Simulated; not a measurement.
Reactions of C$_{2}$H$_{7}$FSi$_{2}$ (`F[SiH]1CC[SiH2]1`).

Calculated with an electronic-structure code (gas phase, PBE0-D4/def2-TZVP geometries, no zero-point term in ΔE). CBS: MP2 limit from def2 TZ/QZ plus the TZ coupled-cluster correction, frozen cores. This one scheme is used for every species, atoms too. For atomizations the MP2-based limit and the directly extrapolated one differ by several kJ/mol either way, and by 10 to 25 for some Ge, Se and Sn compounds, so smaller differences from it don't rank the levels. Functionals use def2-TZVPP. B3LYP here is the variant with VWN-RPA as its local correlation; programs differ in this. No spin–orbit coupling; open shells (•) take unrestricted orbitals. Spin–orbit coupling would lower the free atoms: a little for C, F, Si. One conformer a species, not always the lowest.

| reaction | MP2/CBS(def2) (kcal/mol) | B3LYP-D4 (kcal/mol) | revPBE-D4 (kcal/mol) |
| --- | --- | --- | --- |
| `F[SiH]1CC[SiH2]1` + H₂ → `C1C[SiH2][SiH2]1` + H–F | 25.9 | 26.3 | 24.0 |
| `F[SiH]1CC[SiH2]1` → `FC1([SiH3])C[SiH2]1` | 73.2 | 68.2 | 67.0 |
| `F[SiH]1CC[SiH2]1` → `FC1C[SiH2][SiH2]1` | 55.7 | 50.8 | 48.2 |
| `F[SiH]1CC[SiH2]1` → `F[SiH2]/C=C/[SiH3]` | 7.1 | 3.7 | 10.1 |
| `F[SiH]1CC[SiH2]1` → 2 C• + F• + 7 H• + 2 Si• | 1061.1 | 1044.8 | 1036.8 |

Q: Give the CCSD(T)/CBS values in the same order. (Estimate.)

A: the program gave: 25.0, 71.3, 52.8, 5.7, 1049.3 kcal/mol.

Largest T1 diagnostic: 0.013, for `FC1([SiH3])C[SiH2]1`.

Wall times of runs on species here (2 to 12 atoms): revPBE-D4/def2-TZVPP single point (7 runs), 0.1 to 2.4 s each; PBE0-D4/def2-TZVPP single point (7 runs), 0.05 to 3.5 s each; PBE0-D4/def2-TZVP relaxation (7 runs), 0.15 to 36 s each; PBE0-D4/def2-TZVP vibrational analysis (7 runs), 0.15 s to 3.3 min each. They ran on 2 to 4 threads of various AMD EPYC and Arm Neoverse processors (where recorded). Some hosts were shared, and the program was a development build.
